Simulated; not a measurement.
Input (BHLYP/def2-TZVPD):

Input:
```yaml
crystal:
  periodic: [false, false, false]
  atoms:
    - {symbol: Ba, position_ang: [-0.00000000, -0.00000000, -0.62886067]}
    - {symbol: Cl, position_ang: [0.00000000, 0.00000000, 2.07154102]}
basis:
  gaussian:
    orbitals: def2-TZVPD
hamiltonian:
  xc: {name: BHLYP}
total_charge: 1
```

Output:

```
Functional definition: BHLYP
integrals: 0.02 GiB planned
646 factors; their error is unknown
mean field: 0.22 GiB planned
mean field evaluation 1: about -13204.4031 eV, gradient 5.1e1 eV
mean field evaluation 2: about -13186.7810 eV, gradient 9.3e1 eV
mean field evaluation 4: about -13211.4166 eV, gradient 2.9e0 eV
mean field evaluation 8: about -13211.5100 eV, gradient 2.1e-2 eV
mean field -13211.50997748 eV, -485.5140365891 hartree, gradient 2.6e-5 eV, S^2 0.000000; 0 other end points of the search recorded, 0 dependent functions left out
reference -13211.51013832 eV, -485.5140424999 hartree; 13, 13 occupied and 73, 73 virtual orbitals, 646 factors
Total energy: -13211.51013832 eV, -485.5140424999 hartree
```

This state (charge 1, singlet) is run at the relaxed geometry of the species with charge 0 and multiplicity 2.
